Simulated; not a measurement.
Results of a calculation; reference values are marked as such.
Bk+, configuration [Rn] 5f9 7s1 (the NIST ground configuration). Level of theory: scalar-relativistic Kohn-Sham, AM05, spin-polarised, spherical densities, finite nucleus; open shells are filled with parallel spins first (spin-orbit coupling, left out, can overturn this in heavy ions); Fermi nuclear charge, rms radius 5.82 fm (estimated from 0.836 A^(1/3) + 0.57 fm) (a radial shooting solver on a logarithmic mesh with Libxc functionals).

Local quantities along the radius. ELF = 1/(1 + alpha^2) is the electron localisation function; alpha = (tau - tau_W)/tau_unif compares the Pauli kinetic energy density with that of the uniform gas (summed over spins); 4 pi r^2 rho is in e/bohr; -r V(r) is the screened charge that the Kohn-Sham potential of spin up presents (atomic units). tau is taken from the large components.

r (bohr)	ELF	alpha	4 pi r^2 rho	-r V(r)
0.0006062	1.000	0.01623	15.44	96.59
0.0008348	1.000	0.01852	23.33	96.42
0.00115	1.000	0.02189	34.59	96.19
0.001583	0.999	0.02705	50.00	95.88
0.002163	0.999	0.03519	69.35	95.46
0.002979	0.998	0.04965	92.76	94.88
0.004102	0.994	0.07729	116.8	94.10
0.005649	0.982	0.1361	135.7	93.06
0.007779	0.929	0.2757	142.6	91.70
0.01071	0.724	0.6180	135.5	89.93
0.01475	0.402	1.219	124.9	87.64
0.02032	0.364	1.321	133.1	84.75
0.02776	0.609	0.8016	167.0	81.22
0.03822	0.746	0.5830	193.6	76.76
0.05264	0.555	0.8954	173.3	71.38
0.07249	0.355	1.348	154.2	65.05
0.09983	0.632	0.7623	184.0	57.82
0.1375	0.626	0.7737	165.6	49.88
0.1893	0.316	1.471	119.0	41.48
0.2607	0.662	0.7148	138.6	33.03
0.3562	0.611	0.7973	100.5	25.43
0.4905	0.307	1.502	50.68	18.70
0.6755	0.635	0.7586	44.54	13.03
0.9303	0.486	1.028	27.86	8.499
1.281	0.472	1.058	15.62	5.354
1.764	0.518	0.9644	7.811	3.423
2.43	0.254	1.716	2.503	2.348
3.346	0.172	2.196	0.7024	1.861
4.571	0.429	1.155	0.2157	1.592
6.295	0.492	1.016	0.03338	1.352
8.669	0.107	2.888	0.001588	1.204

On this mesh the ELF has minima near r = 0.017, 0.072, 0.19, 0.49, 1.1, 2.9 bohr, which separate the shells, and maxima near 0.038 (0.75), 0.12 (0.70), 0.30 (0.71), 0.68 (0.63), 1.5 (0.53), 5.4 (0.52).

Run time: the calculation behind this needed 0.36 s on one thread of Arm Neoverse V2. The host was shared, so the time is rough.
